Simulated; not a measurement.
Isolated molecules relaxed with PBE0-D4/def2-TZVP; ΔE leaves out vibrations. CCSD(T)/CBS is the MP2 limit (def2-TZVPP, def2-QZVPP) plus CCSD(T) − MP2 in def2-TZVPP, frozen cores. Elements past krypton have def2 core potentials. For In outer-core shells are correlated without core-valence functions, which leaves a few kJ/mol of doubt a bond. One conformer a species, not always the lowest.

Consider the isomerisation: `C[N](C)[InH][OH]` → `C[O][In]([CH3])[NH2]`.

`C[N](C)[InH][OH]`:

Z-matrix (Å, degrees):
```
C
N 1 1.440
H 1 1.092 2 110.8
H 1 1.101 2 111.5 3 120.2
H 1 1.101 2 111.5 3 -120.2
C 2 1.437 1 113.4 3 180.0
In 2 1.999 1 121.7 3 0.0
H 6 1.102 2 111.8 1 -59.8
H 6 1.102 2 111.8 1 59.8
H 6 1.093 2 111.3 1 -180.0
O 7 1.992 2 106.0 1 -0.1
H 7 1.698 2 129.1 1 -179.9
H 11 0.959 7 113.8 2 -179.8
```

`C[O][In]([CH3])[NH2]`:

Z-matrix (Å, degrees):
```
C
O 1 1.397
H 1 1.097 2 109.2
H 1 1.101 2 113.1 3 -119.2
H 1 1.101 2 112.9 3 118.9
In 2 1.998 1 122.0 3 176.8
N 6 2.017 2 109.6 1 -3.5
C 6 2.126 2 117.2 1 -178.3
H 7 1.009 6 118.1 2 21.6
H 7 1.008 6 120.3 2 160.7
H 8 1.090 6 110.3 2 -118.7
H 8 1.089 6 108.9 2 1.3
H 8 1.090 6 110.0 2 121.4
```

| species | CCSD/def2-TZVPP energy (Eh) |
| --- | --- |
| `C[N](C)[InH][OH]` | -400.12421 |
| `C[O][In]([CH3])[NH2]` | -400.13790 |

Task: Work out ΔE.

Result: ΔE = (-400.13790) − (-400.12421) = -0.01369 Eh = -35.9 kJ/mol. CCSD(T)/CBS gives -36.5 kJ/mol.

Largest T1 diagnostic among the species: 0.016.

At CCSD(T), def2-SVP lies +19.0 kJ/mol from the extrapolated value and def2-TZVPP +1.4 kJ/mol. From BLYP to BHLYP (50 % exact exchange), in def2-TZVPP and without D4, ΔE moves by +3.2 kJ/mol. Leaving LDA and LC-ωPBE aside and taking each functional with its dispersion term where it has one, the values, not all of them listed here, spread over 11.0 kJ/mol, from B2PLYP to B97M-V. LDA lies +17.4 kJ/mol from PBE without D4.

Wall-clock times of runs on species here (13 atoms): LC-wPBE/def2-TZVPP single point (2 runs), 1.7 to 6.5 s each; PBE0-D4/def2-TZVPP single point (2 runs), 1.6 to 7 s each; CCSD(T)/def2-SVP single point (2 runs), 1.4 to 12 s each; MP2/def2-QZVPP single point (2 runs), 3.2 to 15 s each; PBE0-D4/def2-TZVP relaxation (2 runs), 25 to 78 s each; PBE0-D4/def2-TZVP vibrational analysis (2 runs), 60 s to 2.6 min each. They ran on one NVIDIA H100 GPU, with 2 threads of AMD EPYC 7R13. The hosts and some GPUs were shared with other jobs. The program was a development build.
